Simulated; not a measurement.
Reactions of C₂H₁₀AlNSi, SMILES `C[SiH](C)[AlH][NH2]`.

Calculated with an electronic-structure code (gas phase, PBE0-D4/def2-TZVP geometries, no zero-point term in ΔE). CBS: MP2 limit from def2 TZ/QZ plus the TZ coupled-cluster correction, frozen cores. This one scheme is used for every species. Functionals use def2-TZVPP. B3LYP here is the variant with VWN-RPA as its local correlation; programs differ in this. For Ge, Mg, Se outer-core shells are correlated without core-valence functions, which leaves a few kJ/mol of doubt a bond. Scalar relativity is left out up to krypton. Each species was taken in one conformer, which may not be the lowest. Close contacts that the SMILES don't draw, and that count in the energies: H···B 1.32 Å in `CB[BH][AlH][NH2]`.

```
                                                                                 reaction  CCSD(T)/CBS(def2) (kJ/mol)
`C[SiH](C)[AlH][NH2]` + `NC([SiH3])[SiH2]Cl` → `C[SiH](C)[AlH][Cl]` + `N[SiH2]C(N)[SiH3]`                           ?
          `C[SiH](C)[AlH][NH2]` + `O=[CH][GeH3]` → `[NH2][AlH][CH]=O` + `C[SiH](C)[GeH3]`                           ?
                       `C[SiH](C)[AlH][NH2]` + `CBBC` → `CB[BH][AlH][NH2]` + `C[SiH](C)C`                         -51
      `C[SiH](C)[AlH][NH2]` + `[SiH3]O[SiH2]S` → `[NH2][AlH][SiH2]S` + `C[SiH](C)O[SiH3]`                         -13
                            `C[SiH](C)[AlH][NH2]` + H₂Se → `[NH2][AlH][SeH]` + `C[SiH2]C`                           ?
    `C[SiH](C)[AlH][NH2]` + `[SiH3][AlH][Cl]` → `C[SiH](C)[AlH][Cl]` + `[NH2][AlH][SiH3]`                          -5
      `C[SiH](C)[AlH][NH2]` + `[MgH][O][SiH3]` → `C[SiH](C)[AlH2]` + `[NH2][Mg][O][SiH3]`                          47
          `C[SiH](C)[AlH][NH2]` + `C=[CH][GeH3]` → `C[SiH](C)[GeH3]` + `C=[CH][AlH][NH2]`                         -40
                `C[SiH](C)[AlH][NH2]` + `[CH3][AlH2]` → `[NH2][AlH][AlH2]` + `C[SiH](C)C`                          -9
                             `C[SiH](C)[AlH][NH2]` + `BO` → `BO[SiH](C)C` + `[NH2][AlH2]`                        -103
```

**Question.** Fill in the missing values. (An estimate is asked.)

**Answer.** The calculation gave: `C[SiH](C)[AlH][NH2]` + `NC([SiH3])[SiH2]Cl` → `C[SiH](C)[AlH][Cl]` + `N[SiH2]C(N)[SiH3]`: -20.9 kJ/mol; `C[SiH](C)[AlH][NH2]` + `O=[CH][GeH3]` → `[NH2][AlH][CH]=O` + `C[SiH](C)[GeH3]`: -32.2 kJ/mol; `C[SiH](C)[AlH][NH2]` + H₂Se → `[NH2][AlH][SeH]` + `C[SiH2]C`: -130.7 kJ/mol.

Largest T1 diagnostic: 0.015, for `[NH2][AlH][CH]=O`.

Wall-clock times of runs on species here (3 to 15 atoms): PBE0-D4/def2-TZVPP single point (28 runs), 0.56 to 8.5 s each on 2 to 4 threads, plus one NVIDIA H100 GPU for 3 of the runs; PBE0-D4/def2-TZVP relaxation (28 runs), 3.7 to 96 s each on 2 to 4 threads, plus one NVIDIA H100 GPU for 3 of the runs; CCSD(T)/def2-TZVPP single point (28 runs), 1.4 s to 21 min each on 2 to 4 threads, plus one NVIDIA H100 GPU for 3 of the runs; PBE0-D4/def2-TZVP vibrational analysis (21 runs), 4.5 s to 4.1 min each on 2 to 4 threads. They ran on various AMD EPYC, Arm Neoverse and Intel Xeon processors (where recorded). Some hosts and some GPUs were shared, so the times are rough. The program was a development build.
